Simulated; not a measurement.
Energy difference R1 → P1, each structure at its B3LYP-D3(BJ)/def2-TZVP stationary point, reached from a drawn start; harmonic modes at that level show minima.
R1, BClH6OSn (SMILES B[O][SnH3].Cl) (charge 0, multiplicity 1):
```xyz
10

O      0.4799     0.0857    -0.0462
Sn    -1.5017    -0.1232     0.3197
H     -1.6754    -1.7813     0.6502
H     -2.2325     0.3843    -1.1285
H     -1.8012     0.8948     1.6527
B      1.3635     0.8578     0.6117
H      1.0112     1.5346     1.5399
H      2.5022     0.8480     0.2444
H      0.9183    -0.9336    -1.4152
Cl     0.9360    -1.7672    -2.4288
```
P1, BClH6OSn (SMILES BO.[Cl][SnH3]) (charge 0, multiplicity 1):
```xyz
10

Sn    -1.150    -1.515     1.087
H     -1.665    -2.860     2.001
H     -1.674    -1.580    -0.528
H     -1.434    -0.038     1.876
Cl     1.219    -1.768     1.013
B      0.918     1.912    -1.319
H      0.109     2.685    -1.733
H      2.091     2.041    -1.520
O      0.455     0.868    -0.601
H      1.131     0.254    -0.275
```

P less R. No zero-point or thermal terms; no spin–orbit coupling. One arrangement of each flexible species, with no search for the lowest. No counterpoise correction.

Cores are frozen in the correlated methods. In cc and def2 sets filled d and f shells under p-block atoms count as core.

Run with an electronic-structure code. No computed number here is a measurement. Elements past Kr take the def2 small-core potentials, without spin–orbit coupling.

Total energies in hartree:

| structure | PBE/def2-TZVPPD | B3LYP/def2-TZVPPD | CCSD(T)/def2-TZVPPD |
|---|---|---|---|
| R1 | -777.939063 | -778.373531 | -776.733119 |
| P1 | -777.962357 | -778.397636 | -776.754722 |

Task: Work out the reaction energy at each level in eV (1 hartree = 27.21139 eV), and say how far PBE/def2-TZVPPD lies from CCSD(T)/def2-TZVPPD.

Result: 
- PBE/def2-TZVPPD: (-777.962357) − (-777.939063) = -0.023294 hartree = -0.634 eV
- B3LYP/def2-TZVPPD: (-778.397636) − (-778.373531) = -0.024105 hartree = -0.656 eV
- CCSD(T)/def2-TZVPPD: (-776.754722) − (-776.733119) = -0.021603 hartree = -0.588 eV
PBE/def2-TZVPPD less CCSD(T)/def2-TZVPPD: -0.046 eV. CCSD(T)/def2-TZVPPD is the level counted from, the highest shown, and no exact or measured value.
